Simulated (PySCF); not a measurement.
One of the candidates below gave these computed data.

All candidates are C5H8O3.

* UV, first state: lowest singlet excitation: 4.19 eV (296 nm, f = 0.000) [TDDFT PBE0/def2-SVPD]
* Rotational structure: rotational constants A, B, C: 4.433, 1.211, 1.023 GHz [GFN2-xTB]
* NMR, other nuclei: isotropic shieldings of nuclei other than C and H, by class: -327 (1 O), 229 (1 O), 272 (1 O) ppm [GIAO PBE0/pcSseg-1]
* Dipole: 2.19 D [PBE0/def2-SVPD]
* Polarisability: 70.2 au [PBE0/def2-SVPD]
* 1H NMR: chemical shifts (computed TMS as zero) by class: 6.04 (1 H), 5.41 (1 H), 5.27 (1 H), 4.13 (1 H), 3.44 (1 H), 1.37 (3 H) ppm [GIAO PBE0/pcSseg-1]
* UV, strongest line: among the 6 lowest singlet transitions: S5 at 7.39 eV (168 nm, f = 0.048) [TDDFT PBE0/def2-SVPD]
* 13C NMR: chemical shifts (computed TMS as zero) by class: 206.2 (1 C), 123.3 (1 C), 89.3 (1 C), 68.5 (1 C), 17.3 (1 C) ppm [GIAO PBE0/pcSseg-1]

The electronic properties come from PySCF, for the isolated species, density fitting. Levels stand in brackets. The structure is a single GFN2-xTB conformer in the gas phase; no vibrational or solvent corrections. NMR classes are plain means over equivalent atoms (diastereotopic ones count apart unless rotation or inversion swaps them), as if these changed places fast.

**Question.** Which candidate is it?
A. `CCO[C@H]1OCC1=O`
B. `CO[C@@H](C)OC=C=O`
C. `CC[C@@H]1COC(=O)O1`
D. `C=COCOC(C)=O`

**Answer.** A. It is `CCO[C@H]1OCC1=O`. Numbering: `[CH3:1][CH2:2][O:3][C@H:4]1[O:5][CH2:6][C:7]1=[O:8]`. Its formula, C5H8O3, gives 2 degrees of unsaturation: 1 ring and 1 π bond in the structure found. 5 carbons fall into 5 classes; from least to most shielded: ketone carbonyl carbon [C7] (206.2 ppm), sp3 carbon bearing two oxygens [C4] (123.3 ppm), ring sp3 carbon bound to oxygen [C6] (89.3 ppm), chain sp3 carbon bound to oxygen [C2] (68.5 ppm), methyl carbon [C1] (17.3 ppm). Hydrogen classes from least to most shielded: 1 H on an sp3 carbon bearing two oxygens, C4 (6.04 ppm), 1 H on an sp3 carbon bound to oxygen, C6 (5.41 ppm), 1 H on an sp3 carbon bound to oxygen, C6 (5.27 ppm), 1 H on an sp3 carbon bound to oxygen, C2 (4.13 ppm), 1 H on an sp3 carbon bound to oxygen, C2 (3.44 ppm), 3 H on a methyl carbon, C1 (1.37 ppm). The other shieldings belong to: -327 ppm, ketone oxygen [O8]; 229 ppm, ether oxygen [O3]; 272 ppm, cyclic ether oxygen [O5]. S1 is mainly HOMO→LUMO (weight 0.94); the largest Löwdin shares of the orbital it empties are 0.42 on the ketone oxygen, 0.13 on the sp3 carbon bearing two oxygens, 0.12 on the ketone carbonyl carbon and 0.12 on an sp3 carbon bound to oxygen, of the orbital it fills 0.38 on the ketone carbonyl carbon, 0.33 on the ketone oxygen, 0.08 on an sp3 carbon bound to oxygen and 0.07 on the sp3 carbon bearing two oxygens. The optimised geometry has point group C1 and is an asymmetric top.

The others, at the same levels:
- `CO[C@@H](C)OC=C=O` fails: its computed 13C shifts are 254.8 (1 C), 106.1 (1 C), 79.4 (1 C), 58.1 (1 C), 21.2 (1 C) ppm, 1H shifts are 6.70 (1 H), 4.04 (1 H), 3.69 (3 H), 1.29 (3 H) ppm and rotational constant A is 3.709 GHz (against 4.433 GHz).
- `C=COCOC(C)=O` fails: its computed 13C shifts are 176.4 (1 C), 156.2 (1 C), 92.7 (1 C), 83.8 (1 C), 23.1 (1 C) ppm, 1H shifts are 6.52 (1 H), 5.99 (2 H), 4.84 (1 H), 4.35 (1 H), 2.15 (3 H) ppm and rotational constant A is 3.633 GHz (against 4.433 GHz).
- `CC[C@@H]1COC(=O)O1` fails: its computed 13C shifts are 158.9 (1 C), 79.1 (1 C), 71.6 (1 C), 35.8 (1 C), 13.2 (1 C) ppm, 1H shifts are 4.59 (1 H), 4.32 (1 H), 4.01 (1 H), 1.61 (1 H), 1.34 (1 H), 1.28 (3 H) ppm and lowest singlet excitation is 7.18 eV (173 nm, f = 0.000) (against 4.19 eV).

Each candidate is one conformer, not necessarily the lowest. The conformers computed, where there is a choice (atom-mapped SMILES and torsion angles):
- `[CH3:1][CH2:2][O:3][C@H:4]1[O:5][CH2:6][C:7]1=[O:8]`: C1–C2–O3–C4 179°, C2–O3–C4–O5 74°
- `[CH3:1][O:2][C@@H:3]([CH3:4])[O:5][CH:6]=[C:7]=[O:8]`: C1–O2–C3–C4 174°, O2–C3–O5–C6 163°, C3–O5–C6–C7 -4°
- `[CH2:1]=[CH:2][O:3][CH2:4][O:5][C:6]([CH3:7])=[O:8]`: C1–C2–O3–C4 -1°, C2–O3–C4–O5 -79°, O3–C4–O5–C6 121°, C4–O5–C6–C7 -177°
- `[CH3:1][CH2:2][C@@H:3]1[CH2:4][O:5][C:6](=[O:7])[O:8]1`: C1–C2–C3–C4 179°

Timing: 8 timed runs behind this (inputs of 16 atoms) took 24 to 81 s of wall time each (median 45 s), on one thread of Intel Xeon Platinum 8175M (where recorded). Of these: PBE0/pcSseg-1 NMR shielding (4 runs), 24 to 40 s each; TDDFT PBE0/def2-SVPD (2 runs), 50 to 55 s each. The times give a sense of scale, and aren't a controlled comparison. Some hosts were shared, so the times are rough.
